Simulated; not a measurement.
Reactions of `CO[SiH](C)[SeH]`.

Calculated with an electronic-structure code (gas phase, PBE0-D4/def2-TZVP geometries, no zero-point term in ΔE). CBS: MP2 limit from def2 TZ/QZ plus the TZ coupled-cluster correction, frozen cores. DFT in def2-TZVPP. No spin–orbit coupling; open shells (•) take unrestricted orbitals. def2 core potentials past Kr. For Ge, In, Se outer-core shells are correlated without core-valence functions, which leaves a few kJ/mol of doubt a bond. Scalar relativity is left out up to krypton. One conformer a species, not always the lowest.

```csv
reaction,MP2/CBS(def2) (eV),r2SCAN-D4 (eV),CCSD/CBS(def2) (eV)
`CO[SiH](C)[SeH]` → `[SeH]`• + `CO[SiH]C`•,4.08,3.67,3.80
`CO[SiH](C)[SeH]` + `CC=C=N` → `CC([SeH])=C=N` + `CO[SiH2]C`,1.21,1.23,1.24
`CO[SiH](C)[SeH]` + `CO[Si](F)(F)S` → `CO[Si](F)(F)SC` + `CO[SiH2][SeH]`,0.75,0.74,0.73
`CO[SiH](C)[SeH]` + `NB(O)CO` → `NB([SeH])CO` + `CO[SiH](C)O`,0.08,0.11,0.10
`CO[SiH](C)[SeH]` + `[F][In]([F])[SiH3]` → `CO[SiH](F)[SeH]` + `[CH3][In]([F])[SiH3]`,-0.60,-0.54,-0.61
`CO[SiH](C)[SeH]` + `BSC(O)O` → `CO[SiH2][SeH]` + `BSC(O)OC`,1.10,1.05,1.04
`CO[SiH](C)[SeH]` + `[SiH3]C=S` → `S=C[SiH2][SeH]` + `CO[SiH2]C`,0.14,0.15,0.14
`CO[SiH](C)[SeH]` + `F[SiH](F)[GeH3]` → `CO[SiH](C)[GeH3]` + `F[SiH](F)[SeH]`,0.07,0.05,0.06
`CO[SiH](C)[SeH]` + `C=CCO` → `C=C([SeH])CO` + `CO[SiH2]C`,1.21,1.22,1.24
`CO[SiH](C)[SeH]` + `OC(F)(F)[SiH3]` → `CO[SiH](C)F` + `OC(F)([SiH3])[SeH]`,-0.73,-0.58,-0.67
```

Question: Give the CCSD(T)/CBS values in the same order. (Estimate.)

Answer: the program gave: 3.91, 1.22, 0.73, 0.09, -0.59, 1.04, 0.15, 0.06, 1.22, -0.68 eV.

Largest T1 diagnostic: 0.016, for `[F][In]([F])[SiH3]`.

Wall-clock times of runs on species here (2 to 15 atoms): PBE0-D4/def2-TZVPP single point (27 runs), 0.45 to 13 s each on 2 to 8 threads, plus one NVIDIA H100 GPU for 4 of the runs; PBE0-D4/def2-TZVP vibrational analysis (18 runs), 4.7 s to 4.9 min each on 2 to 8 threads. They ran on various AMD EPYC, Arm Neoverse and Intel Xeon processors (where recorded). Some hosts and some GPUs were shared, so the times are rough. The program was a development build.
